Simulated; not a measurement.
The numbers below are computed, except where a source is named.
The francium ion Fr4+, 83 electrons, occupied as [Hg] 6p2.5 7p0.5 (fractional occupations, a model configuration).

Code: a radial shooting solver on a logarithmic mesh with Libxc functionals. Model: scalar-relativistic Kohn-Sham, RPBE, spin-polarised, spherical densities, finite nucleus; open shells are filled with parallel spins first (spin-orbit coupling, left out, can overturn this in heavy ions); Fermi nuclear charge, rms radius 5.6951 fm.

Energy parts (Ry):
part                        energy
total                  -48489.9124
kinetic                 55779.2721
electron-nucleus      -121495.6948
Hartree                 18080.5766
exchange-correlation     -854.0664

Orbitals (lengths in bohr, moments of r in powers of bohr):
orbital  occ.  eigenvalue (Ry)      <r^2>
1s up       1        -7449.531  0.0003056
1s down     1        -7449.524  0.0003056
2s up       1        -1365.608   0.004600
2s down     1        -1365.605   0.004600
2p up       3        -1155.362   0.004005
2p down     3        -1155.357   0.004005
3s up       1        -339.2965    0.02948
3s down     1        -339.2925    0.02948
3p up       3        -280.0074    0.03102
3p down     3        -280.0030    0.03102
3d up       5        -223.9932    0.02575
3d down     5        -223.9891    0.02575
4s up       1        -84.51982     0.1383
4s down     1        -84.51334     0.1383
4p up       3        -65.10353     0.1597
4p down     3        -65.09663     0.1597
4d up       5        -44.02788     0.1763
4d down     5        -44.02011     0.1763
4f up       7        -21.15091     0.1862
4f down     7        -21.14237     0.1861
5s up       1        -19.46369     0.6283
5s down     1        -19.44576     0.6282
5p up       3        -13.72568     0.8049
5p down     3        -13.70833     0.8029
5d up       5         -7.39161      1.202
5d down     5         -7.35536      1.184
6s up       1         -5.07696      3.116
6s down     1         -4.89963      3.087
6p up     2.5         -3.69669      4.376
6p down     0         -3.50103      4.451
6d up       0         -2.22087      7.874
6d down     0         -2.07189      8.154
7s up       0         -2.06111      12.79
7p up     0.5         -1.63885      17.90

The highest occupied level is 7p up at -22.298 eV. The configuration is held as typed, so some empty levels lie below it. The density falls to 0.001 e/bohr^3 at r = 4.12 bohr. The spin density at the nucleus is -26.87 e/bohr^3 (1s -2.63, 2s 0.85, 3s 0.91, 4s 0.50, 5s 2.46, 6s -28.97).

The run behind this needed 0.34 s on one thread (processor not recorded).
